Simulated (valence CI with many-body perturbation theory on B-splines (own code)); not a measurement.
**E1 transitions of Cf93+**

Calculated by valence CI with perturbative core correlation (CI+MBPT): three valence electrons over a frozen Dirac-Fock core [He], a basis of 11 s, 11 p, 9 d, 7 f, 5 g, 2 h, 1 i functions for each j, with the one-electron correlation potential Σ1, the two-electron term Σ2, the three-electron term Σ3, Breit, model QED; selected CI, second order for the rest (own B-spline code, finite nucleus).

The last digits are not significant, and no measured levels were compared; by estimate large intervals hold to a few tenths of a per cent, small ones and those within an open d or f shell to about a per cent.

Lines 201 to 238 of 238 in falling wavelength, among levels below 239570 × 10³ cm⁻¹, chosen from the strongest by gf and those to the six lowest levels. Wavelengths and rates use the calculated energies. Electric multipoles are in the length gauge, E1 and E2 with the static RPA response of the core. Weak lines are less certain than strong ones. Lines between different terms over intervals too small for the method are left out, as are lines whose strength nearly cancels. The highest levels of a list are the least certain.

Levels are named by their leading jj configuration (3d3/2^4 stands for four electrons in 3d with j = 3/2), which in mixed levels can hold well under half, so a name can repeat and another be missing. Letters in brackets count levels of one name in rising energy.

```tsv
λ vac (nm)	Upper	Lower	A (s⁻¹)	S (a.u.)
0.05302	(2s 2p3/2 3d5/2) J=5/2 [a]	(2s 2p1/2 2p3/2) J=3/2 [b]	1.95e+14	8.62e-05
0.05301	(2s 2p3/2 3p3/2) J=3/2 [a]	(2s^2 2p3/2) J=3/2	9.50e+14	2.79e-04
0.05301	(2p1/2 2p3/2 3p3/2) J=3/2 [b]	(2s 2p1/2 2p3/2) J=3/2 [b]	2.20e+14	6.46e-05
0.05297	(2p1/2 2p3/2 3p3/2) J=5/2 [b]	(2s 2p1/2 2p3/2) J=3/2 [b]	3.46e+14	1.52e-04
0.05297	(2p1/2^2 3p3/2) J=3/2	(2s 2p1/2^2) J=1/2	4.74e+14	1.39e-04
0.05296	(2s 2p1/2 3p3/2) J=3/2 [b]	(2s^2 2p1/2) J=1/2	9.25e+14	2.71e-04
0.05295	(2s 2p1/2 3p3/2) J=1/2	(2s^2 2p1/2) J=1/2	1.56e+15	2.29e-04
0.05295	(2s 2p3/2 3p3/2) J=5/2 [a]	(2s^2 2p3/2) J=3/2	8.73e+14	3.84e-04
0.05293	(2s 2p3/2 3p3/2) J=1/2 [a]	(2s^2 2p3/2) J=3/2	1.57e+15	2.30e-04
0.05292	(2s 2p3/2 3d5/2) J=1/2	(2s 2p1/2 2p3/2) J=3/2 [b]	3.97e+14	5.80e-05
0.05288	(2s 2p1/2 3d5/2) J=3/2	(2s 2p1/2^2) J=1/2	4.97e+14	1.45e-04
0.05287	(2p1/2 2p3/2 3p3/2) J=1/2 [b]	(2s 2p1/2 2p3/2) J=3/2 [b]	4.34e+14	6.34e-05
0.05284	(2p1/2 2p3/2 3p3/2) J=3/2 [a]	(2s 2p1/2 2p3/2) J=5/2	1.20e+14	3.51e-05
0.05283	(2p1/2 2p3/2 3p3/2) J=7/2	(2s 2p1/2 2p3/2) J=5/2	9.36e+14	5.45e-04
0.05276	(2p1/2 2p3/2 3p3/2) J=5/2 [a]	(2s 2p1/2 2p3/2) J=3/2 [a]	9.82e+14	4.27e-04
0.05276	(2s 2p3/2 3d5/2) J=5/2 [a]	(2s 2p1/2 2p3/2) J=5/2	2.08e+14	9.04e-05
0.05274	(2p1/2 2p3/2 3p3/2) J=3/2 [b]	(2s 2p1/2 2p3/2) J=5/2	1.23e+14	3.56e-05
0.05273	(2s 2p3/2 3d5/2) J=7/2 [a]	(2s 2p1/2 2p3/2) J=5/2	7.56e+13	4.37e-05
0.05272	(2s 2p3/2 3p3/2) J=5/2 [b]	(2s^2 2p3/2) J=3/2	6.91e+14	3.00e-04
0.05271	(2p1/2 2p3/2 3p3/2) J=5/2 [b]	(2s 2p1/2 2p3/2) J=5/2	3.49e+14	1.52e-04
0.05265	(2s 2p3/2 3p3/2) J=3/2 [b]	(2s^2 2p3/2) J=3/2	6.37e+14	1.84e-04
0.05265	(2p1/2 2p3/2 3p3/2) J=3/2 [b]	(2s 2p1/2 2p3/2) J=3/2 [a]	4.40e+14	1.27e-04
0.05245	(2s 2p1/2 4d3/2) J=5/2	(2s 2p1/2 2p3/2) J=5/2	1.99e+14	8.51e-05
0.05244	(2s 2p1/2 4d3/2) J=3/2 [a]	(2s 2p1/2 2p3/2) J=3/2 [a]	1.39e+14	3.96e-05
0.05237	(2s^2 4d3/2) J=3/2	(2s^2 2p3/2) J=3/2	2.24e+14	6.34e-05
0.05200	(2s^2 4d5/2) J=5/2	(2s^2 2p3/2) J=3/2	1.67e+15	6.94e-04
0.04298	(2s 2p1/2 4p1/2) J=1/2 [a]	(2s^2 2p1/2) J=1/2	4.00e+14	3.14e-05
0.04292	(2s 2p1/2 4p1/2) J=3/2	(2s^2 2p1/2) J=1/2	7.57e+14	1.18e-04
0.04290	(2p1/2^2 4p1/2) J=1/2	(2s 2p1/2^2) J=1/2	1.23e+15	9.57e-05
0.04289	(2s 2p1/2 4p1/2) J=1/2 [b]	(2s^2 2p1/2) J=1/2	3.30e+14	2.57e-05
0.04259	(2s 2p1/2 4d3/2) J=3/2 [a]	(2s 2p1/2^2) J=1/2	6.35e+14	9.68e-05
0.04253	(2s 2p1/2 4d3/2) J=3/2 [b]	(2s 2p1/2^2) J=1/2	1.31e+15	1.99e-04
0.04252	(2s 2p1/2 4d3/2) J=1/2	(2s 2p1/2^2) J=1/2	2.45e+15	1.86e-04
0.04251	(2s 2p3/2 3d5/2) J=3/2 [b]	(2s 2p1/2^2) J=1/2	6.53e+14	9.90e-05
0.04235	(2s^2 4d3/2) J=3/2	(2s^2 2p1/2) J=1/2	1.93e+15	2.90e-04
0.04197	(2s 2p1/2 4p3/2) J=3/2 [a]	(2s^2 2p1/2) J=1/2	2.51e+14	3.66e-05
0.04191	(2s 2p1/2 4p3/2) J=3/2 [b]	(2s^2 2p1/2) J=1/2	5.28e+14	7.67e-05
0.04191	(2s 2p1/2 4p3/2) J=1/2	(2s^2 2p1/2) J=1/2	7.93e+14	5.76e-05
```

Cost: the calculation behind this took 2.3 min of wall time on one thread of Arm Neoverse V1. The host was shared with other jobs, which can slow a run.
